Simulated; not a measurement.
Consider the ligand exchange at a Ga–S bond: `[SiH3]C[S][GaH2]` + H–F → `[F][GaH2]` + `[SiH3]CS`.

Calculated with an electronic-structure code (gas phase, PBE0-D4/def2-TZVP geometries, no zero-point term in ΔE). CBS: MP2 limit from def2 TZ/QZ plus the TZ coupled-cluster correction, frozen cores. This one scheme is used for every species. Functionals use def2-TZVPP. For Ga outer-core shells are correlated without core-valence functions, which leaves a few kJ/mol of doubt a bond. Scalar relativity is left out up to krypton. Each species was taken in one conformer, which may not be the lowest.

`[SiH3]C[S][GaH2]`:

Z-matrix (Å, degrees):
```
Si
C 1 1.878
H 1 1.484 2 109.6
H 1 1.490 2 111.1 3 -120.9
H 1 1.488 2 108.6 3 119.2
S 2 1.826 1 109.7 3 -57.8
H 2 1.092 1 110.8 3 59.6
H 2 1.091 1 111.5 3 179.1
Ga 6 2.191 2 102.8 1 -80.8
H 9 1.558 6 115.9 2 176.6
H 9 1.563 6 116.9 2 -5.1
```

H–F:

```xyz
2

F     0.249    0.271    0.276
H    -0.249   -0.271   -0.276
```

`[F][GaH2]`:

Cartesian coordinates in Å:
```
F -1.085 0.723 -0.983
Ga 0.084 -0.056 0.076
H -0.405 -1.411 0.661
H 1.407 0.744 0.246
```

`[SiH3]CS`:

```xyz
9

Si   -0.147    0.977   -0.437
C     0.223   -0.393    0.793
S     0.607   -1.952   -0.050
H     1.047    1.232   -1.280
H    -0.531    2.229    0.272
H    -1.279    0.551   -1.303
H     1.124   -0.140    1.357
H    -0.584   -0.532    1.515
H    -0.459   -1.971   -0.867
```

```tsv
level	ΔE (kJ/mol)	difference from CCSD(T)/CBS
r2SCANh-D4	1.0	-8.9
ωB97X-V	-8.1	-18.0
BLYP	-18.2	-28.1
r2SCAN	-2.7	-12.6
r2SCAN0	0.5	-9.4
HF/def2-SVP	-25.3	-35.2
HF/def2-TZVPP	-21.4	-31.3
MP2/def2-TZVPP	6.5	-3.4
SCS-MP2/def2-TZVPP	-3.6	-13.5
MP2/CBS(def2)	14.2	4.3
CCSD(T)/CBS	9.9	0
```

Largest T1 diagnostic among the species: 0.014.

In def2-TZVPP, CCSD(T) changes the Hartree–Fock value by +23.7 kJ/mol (the triples alone add +4.1 kJ/mol) and MP2 changes it by +27.9 kJ/mol. At CCSD(T), def2-SVP lies −22.6 kJ/mol from the extrapolated value and def2-TZVPP −7.7 kJ/mol. From r2SCAN to r2SCAN0 (25 % exact exchange), in def2-TZVPP and without D4, ΔE moves by +3.2 kJ/mol.

CCSD(T)/CBS has its own doubt, a few kJ/mol and more with outer-core shells, so smaller differences from it don't rank the levels.

Wall times of runs on species here (2 to 11 atoms): CCSD(T)/def2-SVP single point (4 runs), 0.15 to 10 s each on 2 threads; r2SCANh-D4/def2-TZVPP single point (4 runs), 0.45 to 9 s each on 2 threads; PBE0-D4/def2-TZVP relaxation (4 runs), 0.76 to 39 s each on 2 threads, plus one NVIDIA H100 GPU for one of the runs; PBE0-D4/def2-TZVP vibrational analysis (3 runs), 1.2 to 99 s each on 2 threads. They ran on AMD EPYC 7R13 or Arm Neoverse V1 (where recorded). Some hosts and some GPUs were shared with other jobs. The program was a development build.
